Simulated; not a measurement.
C2H7BGaN (`CB/N=[CH]\[GaH2]`). Total charge 0; spin multiplicity 1.

Z-matrix (Å, degrees):
```
C
B 1 1.545
H 1 1.096 2 110.1
H 1 1.090 2 112.8 3 122.2
H 1 1.096 2 110.2 3 -115.5
N 2 1.435 1 127.8 3 -122.1
H 2 1.261 1 115.5 3 57.8
C 6 1.287 2 112.7 1 180.0
Ga 8 2.019 6 117.2 2 -0.0
H 8 1.101 6 116.5 2 180.0
H 9 1.570 8 119.0 6 -95.6
H 9 1.570 8 119.0 6 95.6
```

(1) List the harmonic frequencies (cm⁻¹, unscaled) at PBE0-D4/def2-TZVP. (Estimate.)

(2) Is this a minimum?

(3) Give the ideal-gas thermochemistry at 298.15 K and 1 bar (rigid rotor, harmonic oscillator; point group Cs, symmetry number 1).

(4) Rotational constants (cm⁻¹)?

## Answers

(1) Computed: 52, 77, 144, 224, 304, 354, 441, 469, 561, 639, 641, 736, 796, 827, 951, 1015, 1153, 1288, 1332, 1379, 1443, 1448, 1604, 1956, 1959, 2140, 3000, 3035, 3091, 3149.

(2) Yes, all 30 modes are real.

(3) Zero-point energy 216.6 kJ/mol; H(298) − E = 239.5 kJ/mol; entropy 366.8 J/(mol·K), of which translation 169.1, rotation 114.8, vibration 82.9; G(298) − E = 130.1 kJ/mol. Modes under 100 cm⁻¹ are hindered rotations or soft bends, so the harmonic entropy is rough.

(4) 0.2282, 0.05509, 0.04565.

Wall-clock times of runs on this molecule (12 atoms): PBE0-D4/def2-TZVP relaxation, 2.2 min; PBE0-D4/def2-TZVP vibrational analysis, 3.8 min. They ran on 4 threads of Arm Neoverse V1. The hosts were shared, and the program was a development build.
